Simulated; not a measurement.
`CC(C)[NH][InH][Cl]` → `[NH2][InH][Cl]` + propene  (alkene loss)

Calculated with an electronic-structure code (gas phase, PBE0-D4/def2-TZVP geometries, no zero-point term in ΔE). CBS: MP2 limit from def2 TZ/QZ plus the TZ coupled-cluster correction, frozen cores. Functionals use def2-TZVPP. B3LYP here is the variant with VWN-RPA as its local correlation; programs differ in this. def2 core potentials past Kr. For In outer-core shells are correlated without core-valence functions, which leaves a few kJ/mol of doubt a bond. One conformer a species, not always the lowest.

`CC(C)[NH][InH][Cl]`:

Cartesian coordinates in Å:
```
C 1.190 -0.159 -0.875
C 0.593 -0.099 0.516
C 0.690 1.308 1.090
N -0.775 -0.573 0.502
In -1.975 -1.021 -1.023
Cl -4.080 -1.463 -0.088
H 1.153 -1.174 -1.281
H 2.235 0.158 -0.865
H 0.650 0.508 -1.557
H 1.191 -0.764 1.158
H 0.253 1.351 2.091
H 0.149 2.014 0.455
H 1.731 1.633 1.165
H -1.221 -0.533 1.407
H -1.784 -1.186 -2.693
```

`[NH2][InH][Cl]`:

Z-matrix (Å, degrees):
```
N
In 1 1.995
H 1 1.008 2 118.5
H 1 1.007 2 121.6 3 -144.3
Cl 2 2.339 1 109.2 3 -17.1
H 2 1.693 1 131.5 3 168.1
```

`C=CC`:

Cartesian coordinates in Å:
```
C -0.673 -0.972 -0.723
C 0.020 0.141 -0.525
C 0.482 0.638 0.801
H -0.957 -1.616 0.104
H -0.981 -1.280 -1.715
H 0.281 0.754 -1.386
H 1.572 0.734 0.825
H 0.076 1.633 1.011
H 0.179 -0.033 1.607
```

```json
{"level": "PBE-D4", "ΔE (kJ/mol)": "81.6", "difference from CCSD(T)/CBS": "0.8"}
{"level": "r2SCAN-D4", "ΔE (kJ/mol)": "82.3", "difference from CCSD(T)/CBS": "1.5"}
{"level": "PBE0-D4", "ΔE (kJ/mol)": "89.8", "difference from CCSD(T)/CBS": "9.0"}
{"level": "B3LYP-D4", "ΔE (kJ/mol)": "69.2", "difference from CCSD(T)/CBS": "-11.6"}
{"level": "ωB97X-V", "ΔE (kJ/mol)": "87.5", "difference from CCSD(T)/CBS": "6.7"}
{"level": "ωB97M-V", "ΔE (kJ/mol)": "78.8", "difference from CCSD(T)/CBS": "-2.0"}
{"level": "B2PLYP", "ΔE (kJ/mol)": "63.5", "difference from CCSD(T)/CBS": "-17.3"}
{"level": "PBE", "ΔE (kJ/mol)": "68.0", "difference from CCSD(T)/CBS": "-12.8"}
{"level": "r2SCAN", "ΔE (kJ/mol)": "78.4", "difference from CCSD(T)/CBS": "-2.4"}
{"level": "PBE0", "ΔE (kJ/mol)": "77.9", "difference from CCSD(T)/CBS": "-2.9"}
{"level": "B3LYP", "ΔE (kJ/mol)": "47.7", "difference from CCSD(T)/CBS": "-33.1"}
{"level": "HF/def2-TZVPP", "ΔE (kJ/mol)": "40.8", "difference from CCSD(T)/CBS": "-40.0"}
{"level": "MP2/def2-TZVPP", "ΔE (kJ/mol)": "89.3", "difference from CCSD(T)/CBS": "8.5"}
{"level": "SCS-MP2/def2-TZVPP", "ΔE (kJ/mol)": "77.4", "difference from CCSD(T)/CBS": "-3.4"}
{"level": "CCSD/def2-TZVPP", "ΔE (kJ/mol)": "76.2", "difference from CCSD(T)/CBS": "-4.6"}
{"level": "CCSD(T)/def2-TZVPP", "ΔE (kJ/mol)": "79.7", "difference from CCSD(T)/CBS": "-1.1"}
{"level": "HF/def2-QZVPP", "ΔE (kJ/mol)": "40.2", "difference from CCSD(T)/CBS": "-40.6"}
{"level": "MP2/def2-QZVPP", "ΔE (kJ/mol)": "89.7", "difference from CCSD(T)/CBS": "8.9"}
{"level": "SCS-MP2/def2-QZVPP", "ΔE (kJ/mol)": "77.5", "difference from CCSD(T)/CBS": "-3.3"}
{"level": "HF/CBS(def2)", "ΔE (kJ/mol)": "40.1", "difference from CCSD(T)/CBS": "-40.7"}
{"level": "MP2/CBS(def2)", "ΔE (kJ/mol)": "90.4", "difference from CCSD(T)/CBS": "9.6"}
{"level": "CCSD/CBS(def2)", "ΔE (kJ/mol)": "77.2", "difference from CCSD(T)/CBS": "-3.6"}
{"level": "CCSD(T)/CBS", "ΔE (kJ/mol)": "80.8", "difference from CCSD(T)/CBS": "0"}
```

Largest T1 diagnostic among the species: 0.014.

The D4 term adds +21.5 kJ/mol with B3LYP and +11.9 kJ/mol with PBE0; it sums over pairs of atoms, weighted by their polarisabilities, and B3LYP, whose exchange is more repulsive, gets the larger term. From PBE to PBE0 (25 % exact exchange), in def2-TZVPP and without D4, ΔE moves by +9.9 kJ/mol.

CCSD(T)/CBS has its own doubt, a few kJ/mol and more with outer-core shells, so smaller differences from it don't rank the levels.

Wall times of runs on species here (6 to 15 atoms): PBE-D4/def2-TZVPP single point (3 runs), 1.1 to 7 s each on 2 threads, plus one NVIDIA H100 GPU for one of the runs; B97M-V/def2-TZVPP single point (2 runs), 3.1 to 11 s each on 2 threads; r2SCAN-D4/def2-TZVPP single point (3 runs), 1.8 to 9.5 s each on 2 threads, plus one NVIDIA H100 GPU for one of the runs; wB97M-V/def2-TZVPP single point (3 runs), 3.3 to 17 s each on 2 threads, plus one NVIDIA H100 GPU for one of the runs; CCSD(T)/def2-TZVPP single point (3 runs), 11 to 56 s each on 2 threads, plus one NVIDIA H100 GPU for one of the runs; PBE0-D4/def2-TZVP vibrational analysis (2 runs), 38 s to 2.1 min each on 2 threads. The processor was AMD EPYC 7R13 (where recorded). Some hosts and some GPUs were shared, so the times are rough. The program was a development build.
